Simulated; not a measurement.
Someone meant to run CCSD/6-31G** on methyl chloride (CH₃Cl), singlet, at a GFN2-xTB geometry.

Here is a job for the program.
Input:
```yaml
crystal:
  periodic: [false, false, false]
  atoms:
    - {symbol: C, position_ang: [-0.00281930, 0.08869554, -2.11994898]}
    - {symbol: Cl, position_ang: [0.00164325, -0.05169690, 1.23562872]}
    - {symbol: H, position_ang: [-0.06080422, 2.06106088, -2.68052516]}
    - {symbol: H, position_ang: [1.71122261, -0.80766611, -2.80290507]}
    - {symbol: H, position_ang: [-1.66143784, -0.90672094, -2.80256413]}
basis:
  gaussian:
    orbitals: 6-31G__.json
magnetization: {spin_polarized: false}
correlation: {method: ccsd}
```
The basis file holds 6-31G** in the JSON format of the Basis Set Exchange.

Output, abridged:

```
Functional definition: HF
465 factors; integrals over basis functions are off by at most 3.9e-4 eV
mean field evaluation 1: about -13558.8167 eV, gradient 2.8e1 eV
mean field evaluation 2: about -13558.8186 eV, gradient 2.8e1 eV
mean field evaluation 4: about -13562.1129 eV, gradient 7.3e0 eV
mean field evaluation 8: about -13562.7859 eV, gradient 4.2e-1 eV
mean field evaluation 16: about -13562.7938 eV, gradient 9.5e-3 eV
mean field evaluation 32: about -13553.6355 eV, gradient 2.4e1 eV
mean field evaluation 64: about -13562.4203 eV, gradient 7.2e0 eV
mean field evaluation 96: about -13559.3197 eV, gradient 6.4e-2 eV
mean field evaluation 128: about -13559.0309 eV, gradient 1.4e0 eV
mean field -13562.79377224 eV, -498.4234779379 hartree, gradient 1.3e-6 eV, S^2 0.000000; 4 other end points of the search recorded, 0 dependent functions left out; unrestricted orbitals would lower it
mean field evaluation 160: about -13568.2002 eV, gradient 2.2e-4 eV
mean field evaluation 192: about -13562.6884 eV, gradient 1.9e0 eV
mean field evaluation 224: about -13568.5958 eV, gradient 1.4e-1 eV
mean field evaluation 256: about -13564.7371 eV, gradient 1.0e1 eV
mean field evaluation 288: about -13566.1499 eV, gradient 1.3e1 eV
mean field evaluation 320: about -13567.7703 eV, gradient 9.0e0 eV
mean field evaluation 352: about -13568.6462 eV, gradient 1.7e0 eV
mean field evaluation 384: about -13567.6516 eV, gradient 3.3e0 eV
mean field evaluation 416: about -13568.6550 eV, gradient 1.4e0 eV
mean field evaluation 448: about -13568.6103 eV, gradient 2.0e-2 eV
mean field evaluation 480: about -13566.4597 eV, gradient 4.9e0 eV
mean field evaluation 512: about -13568.5966 eV, gradient 7.1e-1 eV
mean field evaluation 544: about -13562.7938 eV, gradient 5.6e-5 eV
determinant -13562.79377224 eV, -498.4234779379 hartree, with singles and doubles -13573.64655515 eV, -498.8223103536 hartree
determinant -13559.32136322 eV, -498.2958692604 hartree, with singles and doubles -13571.60405146 eV, -498.7472497275 hartree
unrestricted determinant -13568.66963078 eV, -498.6394117565 hartree, S^2 2.6664
6 core orbitals not correlated
reference -13562.79377224 eV, -498.4234779379 hartree; 7, 7 occupied and 36, 36 virtual orbitals, 465 factors
second order -9.54030273 eV of doubles, -0.00000000 eV of singles
[...]
cycle  30  -11.37459643 eV  change   -1.5e-1 eV  update   6.1e-2
cycle  31  -11.22672941 eV  change    1.5e-1 eV  update   6.0e-2
cycle  32  -11.37180847 eV  change   -1.5e-1 eV  update   6.0e-2
cycle  33  -11.23036281 eV  change    1.4e-1 eV  update   5.9e-2
cycle  34  -11.36921832 eV  change   -1.4e-1 eV  update   5.8e-2
cycle  35  -11.23362964 eV  change    1.4e-1 eV  update   5.8e-2
cycle  36  -11.36681492 eV  change   -1.3e-1 eV  update   5.7e-2
cycle  37  -11.23658147 eV  change    1.3e-1 eV  update   5.7e-2
cycle  38  -11.36458533 eV  change   -1.3e-1 eV  update   5.6e-2
cycle  39  -11.23925974 eV  change    1.3e-1 eV  update   5.6e-2
cycle  40  -11.36251621 eV  change   -1.2e-1 eV  update   5.5e-2
cycle  41  -11.24169862 eV  change    1.2e-1 eV  update   5.5e-2
cycle  42  -11.36059453 eV  change   -1.2e-1 eV  update   5.4e-2
cycle  43  -11.24392677 eV  change    1.2e-1 eV  update   5.4e-2
cycle  44  -11.35880797 eV  change   -1.1e-1 eV  update   5.3e-2
cycle  45  -11.24596855 eV  change    1.1e-1 eV  update   5.3e-2
cycle  46  -11.35714503 eV  change   -1.1e-1 eV  update   5.3e-2
cycle  47  -11.24784492 eV  change    1.1e-1 eV  update   5.2e-2
cycle  48  -11.35559512 eV  change   -1.1e-1 eV  update   5.2e-2
cycle  49  -11.24957405 eV  change    1.1e-1 eV  update   5.1e-2
cycle  50  -11.35414845 eV  change   -1.0e-1 eV  update   5.1e-2
cycle  51  -11.25117178 eV  change    1.0e-1 eV  update   5.1e-2
cycle  52  -11.35279610 eV  change   -1.0e-1 eV  update   5.0e-2
cycle  53  -11.25265198 eV  change    1.0e-1 eV  update   5.0e-2
cycle  54  -11.30262918 eV  change   -5.0e-2 eV  update   5.0e-2
cycle  55  -11.30283403 eV  change   -2.0e-4 eV  update   3.3e-4
cycle  56  -11.30251995 eV  change    3.1e-4 eV  update   1.7e-4
cycle  57  -11.30284788 eV  change   -3.3e-4 eV  update   3.9e-4
cycle  58  -11.30357976 eV  change   -7.3e-4 eV  update   2.1e-4
cycle  59  -11.30340438 eV  change    1.8e-4 eV  update   1.8e-4
cycle  60  -11.30366951 eV  change   -2.7e-4 eV  update   3.8e-5
cycle  61  -11.30352108 eV  change    1.5e-4 eV  update   1.8e-4
cycle  62  -11.30336586 eV  change    1.6e-4 eV  update   9.3e-5
cycle  63  -11.30336192 eV  change    3.9e-6 eV  update   3.2e-6
WARN: the results are in doubt because among natural orbitals full CI differs from the method by -0.942 eV
Total energy: -13574.09713415 eV, -498.8388688266 hartree
In doubt: among natural orbitals full CI differs from the method by -0.942 eV
```

Why isn't this the intended calculation, and what should change?

Coordinates in bohr were typed under position_ang. The run ends without an error, but with the wrong result: -498.83887 Eh against -499.40715 Eh for the correct input (356.6 kcal/mol). Mend: convert them to ångström.
Input:
```diff
   atoms:
-    - {symbol: C, position_ang: [-0.00281930, 0.08869554, -2.11994898]}
-    - {symbol: Cl, position_ang: [0.00164325, -0.05169690, 1.23562872]}
-    - {symbol: H, position_ang: [-0.06080422, 2.06106088, -2.68052516]}
-    - {symbol: H, position_ang: [1.71122261, -0.80766611, -2.80290507]}
-    - {symbol: H, position_ang: [-1.66143784, -0.90672094, -2.80256413]}
+    - {symbol: C, position_ang: [-0.00149191, 0.04693566, -1.12182869]}
+    - {symbol: Cl, position_ang: [0.00086957, -0.02735682, 0.65386656]}
+    - {symbol: H, position_ang: [-0.03217621, 1.09066645, -1.41847283]}
+    - {symbol: H, position_ang: [0.90554001, -0.42739850, -1.48323349]}
+    - {symbol: H, position_ang: [-0.87919504, -0.47981606, -1.48305307]}
 basis:
```
